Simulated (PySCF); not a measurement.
BeF (SMILES [Be][F]), doublet, at a GFN2-xTB geometry (such geometries of metal compounds can be far from the true shape) (the spin is typed, not shown lowest).

PySCF was given this input:
```python
from pyscf import gto, scf, dft, solvent

mol = gto.M(
    atom='''
Be   -0.000000   -0.000000   -0.967263
F     0.000000    0.000000    0.429895
''',
    basis='6-31g',
    charge=0,
    spin=1,
    verbose=4,
)

mf = dft.UKS(mol)
mf.xc = 'm062x'
mf = mf.PCM()
mf.with_solvent.method = 'SS(V)PE'
mf.with_solvent.eps = 8.93
mf.kernel()
```

**Question.** What total energy does M062X/6-31G, SS(V)PE(dichloromethane) (PySCF) give?

**Answer.** -114.550458 Ha

**Question.** What is the computed number of basis functions (M062X/6-31G, SS(V)PE(dichloromethane))?

**Answer.** 18

**Question.** Estimate the HOMO energy that M062X/6-31G, SS(V)PE(dichloromethane) returns for this input.

**Answer.** -6.54 eV

**Question.** Give the dipole moment at the level M062X/6-31G, SS(V)PE(dichloromethane).

**Answer.** 1.73 D

**Question.** Predict the nuclear repulsion energy from M062X/6-31G, SS(V)PE(dichloromethane).

**Answer.** 13.6351 Eh

**Question.** Estimate the Mulliken (on the basis functions themselves) charges in atom order that M062X/6-31G, SS(V)PE(dichloromethane) returns for this input.

**Answer.** Be1 0.45, F2 -0.45

These values belong to the state on which the SCF converged, which isn't shown to be the lowest.
